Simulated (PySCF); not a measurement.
The PySCF input:
```python
from pyscf import gto, scf, mp

mol = gto.Mole()
mol.atom = '''
    S     0.008152   -0.006678    0.114753
    H    -0.525802    1.066360   -0.517771
    H     1.091325   -0.058028   -0.698085
    H    -0.695957   -0.901485   -0.620200
'''
mol.basis = '6-31g'
mol.charge = 2
mol.spin = 1
mol.verbose = 4
mol.build()

mf = scf.UHF(mol)
mf.kernel()

pt = mp.MP2(mf)
pt.kernel()
print('E(MP2) = %.10f' % pt.e_tot)
mf.analyze()
```

Q: What does this run give for the nuclear repulsion energy, number of basis functions?

A: 
| Item | Result |
|---|---|
| nuclear repulsion energy | 19.5455 Eh |
| number of basis functions | 19 |

Neither value depends on the SCF state: the first follows from the nuclei and their positions, the second from the elements and the basis set.
